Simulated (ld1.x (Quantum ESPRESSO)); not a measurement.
Debugging a pseudopotential input (Bi (Z = 83), ld1.x (Quantum ESPRESSO) 7.5)

Command:

```bash
ld1.x < Bi.in > Bi.out
```

Input:

```
&input
   title='Bi', zed=83., rel=1, dft='PZ', iswitch=3,
   config='[Xe] 4f14 5d10 6s2 6p2',
   nld=3, rlderiv=2.60, eminld=-5.0, emaxld=5.0, deld=0.02
 /
 &inputp
   pseudotype=3, zval=1.0, lpaw=.true., tm=.true., lloc=-2, rcloc=2.30,
   nlcc=.true.,
   which_augfun='PSQ', rmatch_augfun_nc=.true.,
   file_pseudopw='Bi.UPF', file_wfcaegen='ae.wfc', file_wfcncgen='nc.wfc', file_beta='beta', file_chi='chi', file_wfcusgen='us.wfc'
 /
6
6S  1  0   2.00   0.00  1.30  1.80  0.0
6S  1  0   0.00   2.20  1.30  1.80  0.0
6P  2  1   2.00   0.00  1.90  2.40  0.0
6P  2  1   0.00  -0.40  1.90  2.40  0.0
5D  3  2  10.00   0.00  0.95  1.25  0.0
5D  3  2   0.00  -2.15  0.95  1.25  0.0
 &test
   configts(1)='5d10 6s2 6p2'
 /
```

This is an input that runs to its end, with one change: valence charge typed as zval=1.0. The unchanged file is no sound one. Note: ghost state, extra bound levels that the all-electron valence spectrum of the same l lacks: s at -26.5 eV. A true bound ghost makes a file unfit for plane-wave use.

Task: How does the run end?

Result: The program refuses the input: "ld1_readin: supplied (  1.00) and calculated ( 15.00) valence charge do not match".

```
Program LD1 v.7.5

 %%%%%%%%%%%%%%%%%%%%%%%%%%%%%%%%%%%%%%%%%%%%%%%%%%%%%%%%%%%%%%%%%%%%%%%%%%%%%%
     Error in routine ld1_readin (1):
     supplied (  1.00) and calculated ( 15.00) valence charge do not match
 %%%%%%%%%%%%%%%%%%%%%%%%%%%%%%%%%%%%%%%%%%%%%%%%%%%%%%%%%%%%%%%%%%%%%%%%%%%%%%

     stopping ...
```
